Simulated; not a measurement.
Z-matrix (Å, degrees):
```
Ti
C 1 3.059
N 1 1.860 2 85.9
C 1 2.963 2 85.2 3 23.1
F 1 1.780 2 117.9 3 111.6
F 1 1.777 2 116.8 3 -110.3
N 1 1.869 2 19.7 3 176.6
H 1 2.463 2 41.8 3 176.7
H 2 1.097 1 121.9 3 109.3
H 2 1.097 1 122.8 3 -104.6
H 2 1.091 1 83.7 3 2.5
H 3 1.013 1 119.8 2 -98.8
H 4 1.095 1 122.1 2 -169.3
H 4 1.092 1 79.8 2 86.4
H 4 1.096 1 124.5 2 -17.8
```

The species carries charge 0 and has multiplicity 1.

Question: List the PBE/def2-TZVPP orbital energies in eV. (Best estimate.)

Answer: Computed: Occupied: -4836.04, -659.02, -658.99, -530.55, -443.11, -443.09, -443.02, -380.54, -380.17, -269.89, -269.58, -60.99, -38.39, -38.21, -37.97, -27.70, -27.48, -21.79, -21.43, -16.48, -16.18, -12.10, -11.73, -10.75, -10.56, -10.45, -10.23, -10.03, -9.96, -9.56, -9.40, -9.36, -8.95, -8.30, -8.05, -6.14, -5.69. Lowest empty: -2.39, -2.14, -1.12, -1.00, -0.82, -0.45, 0.54, 0.85.
